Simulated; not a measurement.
Consider the formal exchange of groups at a B–Zn bond: `[BH2][Zn][OH]` + `COCS` → `BCOC` + `[OH][Zn][SH]`.

Program: an electronic-structure code. Geometries: PBE0-D4/def2-TZVP. ΔE: electronic, gas phase. CCSD(T)/CBS adds triple-zeta CCSD(T) − MP2 to the extrapolated MP2 energy (def2 sets, frozen cores). This one scheme is used for every species. Functionals use def2-TZVPP. Scalar relativity is left out up to krypton. Each species was taken in one conformer, which may not be the lowest.

```tsv
species	ωB97X-V energy (Eh)
`[BH2][Zn][OH]`	-1881.08725
`COCS`	-553.18560
`BCOC`	-180.46584
`[OH][Zn][SH]`	-2253.86033
```

Q: Work out ΔE.

A: ΔE = (-180.46584) + (-2253.86033) − (-1881.08725) − (-553.18560) = -0.05332 Eh = -33.5 kcal/mol. CCSD(T)/CBS gives -34.5 kcal/mol.

Largest T1 diagnostic among the species: 0.017.

In def2-TZVPP, CCSD(T) changes the Hartree–Fock value by +6.0 kcal/mol (the triples alone add +0.9 kcal/mol) and MP2 changes it by +5.3 kcal/mol. From PBE to PBE0 (25 % exact exchange), in def2-TZVPP and without D4, ΔE moves by −2.5 kcal/mol.

Wall times of runs on species here: CCSD(T)/def2-TZVPP single point (2 runs), 7 s to 2 min each. They ran on 2 threads of AMD EPYC 7R13 or Arm Neoverse V1, plus one NVIDIA H100 GPU for one of the runs. Shared hosts and GPUs; development build.
